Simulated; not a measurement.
`C=C[B](C)[InH2]` + `BCl` → `C=CB(C)BCl` + `[InH3]`  (formal exchange of groups at a B–In bond)

Calculated with an electronic-structure code (gas phase, PBE0-D4/def2-TZVP geometries, no zero-point term in ΔE). CBS: MP2 limit from def2 TZ/QZ plus the TZ coupled-cluster correction, frozen cores. This one scheme is used for every species. Elements past krypton have def2 core potentials. For In outer-core shells are correlated without core-valence functions, which leaves a few kJ/mol of doubt a bond. Each species was taken in one conformer, which may not be the lowest.

`C=C[B](C)[InH2]`:

Z-matrix (Å, degrees):
```
C
B 1 1.564
H 1 1.095 2 113.8
H 1 1.092 2 115.6 3 -127.5
H 1 1.102 2 105.6 3 116.1
C 2 1.548 1 119.4 3 -24.5
In 2 2.267 1 120.5 3 157.2
C 6 1.337 2 123.9 1 -160.7
H 6 1.092 2 119.2 1 15.1
H 7 1.741 2 122.2 1 -81.1
H 7 1.740 2 125.7 1 97.7
H 8 1.086 6 122.8 2 175.3
H 8 1.088 6 121.4 2 -3.1
```

`BCl`:

Z-matrix (Å, degrees):
```
B
Cl 1 1.733
H 1 1.190 2 118.1
H 1 1.190 2 118.1 3 180.0
```

`C=CB(C)BCl`:

Cartesian coordinates in Å:
```
C -0.631 -1.591 -1.302
C -0.265 -0.308 -1.221
B 0.194 0.342 0.113
C -0.329 -0.168 1.500
B 1.244 1.648 0.072
Cl 0.564 3.263 -0.061
H -0.700 -2.219 -0.419
H -0.854 -2.074 -2.250
H -0.195 0.246 -2.156
H -1.061 0.578 1.843
H 0.441 -0.194 2.276
H -0.848 -1.129 1.472
H 2.439 1.606 0.131
```

`[InH3]`:

Cartesian coordinates in Å:
```
In 0.000 0.000 0.000
H 0.015 1.724 0.036
H 1.203 -0.854 -0.892
H -1.218 -0.870 0.856
```

| species | HF/CBS(def2) energy (Eh) |
| --- | --- |
| `C=C[B](C)[InH2]` | -332.15768 |
| `BCl` | -485.40639 |
| `C=CB(C)BCl` | -626.64972 |
| `[InH3]` | -190.91585 |

Q: Work out ΔE.

A: ΔE = (-626.64972) + (-190.91585) − (-332.15768) − (-485.40639) = -0.00150 Eh = -3.9 kJ/mol. CCSD(T)/CBS gives +9.9 kJ/mol.

Largest T1 diagnostic among the species: 0.014.

In def2-TZVPP, CCSD(T) changes the Hartree–Fock value by +11.7 kJ/mol (the triples alone add +1.3 kJ/mol) and MP2 changes it by +18.3 kJ/mol.

Wall times of runs on species here (4 to 13 atoms): PBE0-D4/def2-TZVPP single point (4 runs), 0.55 to 4 s each; PBE0-D4/def2-TZVP relaxation (4 runs), 3.1 to 50 s each; PBE0-D4/def2-TZVP vibrational analysis (3 runs), 3.1 to 91 s each; CCSD(T)/def2-TZVPP single point (4 runs), 1.1 s to 14 min each. They ran on 2 to 4 threads of AMD EPYC 9R45 or Arm Neoverse V2 (where recorded). Some hosts were shared with other jobs. The program was a development build.
